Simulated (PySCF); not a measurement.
Cost of excited-state runs on `BC[C@H](B)C=C`, C$_{4}$H$_{10}$B$_{2}$

Geometry (Å), atoms numbered from 1 in this order:
```xyz
16

B     2.0468    1.2549   -0.5309
C     1.4864    0.0043    0.2308
C    -0.0060    0.0048    0.5673
B    -0.7233   -1.3107    1.0437
C    -0.8801   -0.1243   -0.6471
C    -2.1611    0.2354   -0.6968
H     1.3624    2.1660   -0.7954
H     3.1785    1.2782   -0.8294
H     1.7265   -0.9071   -0.3273
H     2.0483   -0.1056    1.1660
H    -0.2629    0.9038    1.1271
H    -1.6399   -1.2466    1.7665
H    -0.3508   -2.3555    0.6686
H    -0.4239   -0.5941   -1.5093
H    -2.6478    0.7097    0.1389
H    -2.7607    0.0957   -1.5815
```

PySCF with density fitting, on 1 thread of an Arm Neoverse N1, shared host. Command: `OMP_NUM_THREADS=1 python excited_run.py task.json out`

(1) How long does this run take, and how much memory?
- magnetisability and related constants, PBE/pcSseg-1; isotopologues; writes grids

## Answers

(1) 
| run | level | basis functions | wall time | peak memory (GiB) |
| --- | --- | --- | --- | --- |
| magnetisability and related constants | PBE/pcSseg-1 | 152 | 51 s | 0.53 |

Times from a shared host are rough.
